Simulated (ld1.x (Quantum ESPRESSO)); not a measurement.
**Pseudopotential generation for Ge (Z = 32): ultrasoft, LDA (PZ), scalar-relativistic.**

Input for ld1.x (Quantum ESPRESSO) 7.5:

```
&input
   title='Ge', zed=32., rel=1, dft='PZ', iswitch=3,
   config='[Ar] 3d10 4s2 4p0',
   nld=2, rlderiv=2.40, eminld=-4.0, emaxld=5.0, deld=0.02
 /
 &inputp
   pseudotype=3, tm=.true., lloc=-2, rcloc=2.05,
   nlcc=.true.,
   which_augfun='PSQ', rmatch_augfun=1.35,
   file_pseudopw='Ge.UPF', file_wfcaegen='ae.wfc', file_wfcncgen='nc.wfc', file_beta='beta', file_chi='chi', file_wfcusgen='us.wfc'
 /
4
4S  1  0   2.00   0.00  1.25  1.35  0.0
4S  1  0   0.00   1.80  1.25  1.35  0.0
4P  2  1   0.00   0.00  2.00  2.20  0.0
4P  2  1   0.00   0.50  2.00  2.20  0.0
 &test
   configts(1)='4s2 4p0'
 /
```

Command:

```bash
ld1.x < Ge.in > Ge.out
```

The program printed (shortened: banner, matrices, multipoles, cross overlaps and the repeated all-electron block are left out):

```
[... start of the log left out ...]
     s(3S/3S) =  1.000000  <r> =   0.6254  <r2> =    0.4514  r(max) =   0.5402
     s(3P/3P) =  1.000000  <r> =   0.6476  <r2> =    0.4941  r(max) =   0.5402
     s(3D/3D) =  1.000000  <r> =   0.7321  <r2> =    0.6846  r(max) =   0.5012
     s(4S/4S) =  1.000000  <r> =   1.9328  <r2> =    4.2482  r(max) =   1.6641
     s(4P/4P) =  1.000000  <r> =   2.3075  <r2> =    6.0925  r(max) =   1.9577

     ------------------------ End of All-electron run ------------------------

     --------------------- Generating US pseudopotential ---------------------

      Generating local potential from pseudized AE potential:
      Matching radius rcloc =   2.0500
      Enforcing V''(0)=0 (lloc=-2)

      Local pseudo, rcloc= 2.032 Estimated cut-off energy=     7.27 Ry

      Computing core charge for nlcc:

       r > 1.41 : true rho core
       r < 1.41 : rho core = a sin(br)/r    a=   3.63  b=   1.90

      Integrated core pseudo-charge :   3.55
      Wfc-us  4S rcutus= 1.362  Estimated cut-off energy=    64.40 Ry
      Wfc-us  4S rcutus= 1.362  Estimated cut-off energy=    26.88 Ry
      Wfc-us  4P rcutus= 2.191  Estimated cut-off energy=    15.95 Ry
      Wfc-us  4P rcutus= 2.191  Estimated cut-off energy=    22.43 Ry

     Message from routine find_qi:
     qmax not found

 %%%%%%%%%%%%%%%%%%%%%%%%%%%%%%%%%%%%%%%%%%%%%%%%%%%%%%%%%%%%%%%%%%%%%%%%%%%%%%
     Error in routine compute_q_3bess (1):
     problem with the q_i coefficients
 %%%%%%%%%%%%%%%%%%%%%%%%%%%%%%%%%%%%%%%%%%%%%%%%%%%%%%%%%%%%%%%%%%%%%%%%%%%%%%

     stopping ...
```

The run stopped because no Bessel wave vectors were found for the pseudised augmentation function at its matching radius.

The run took about 1 s on one core of a shared server CPU.
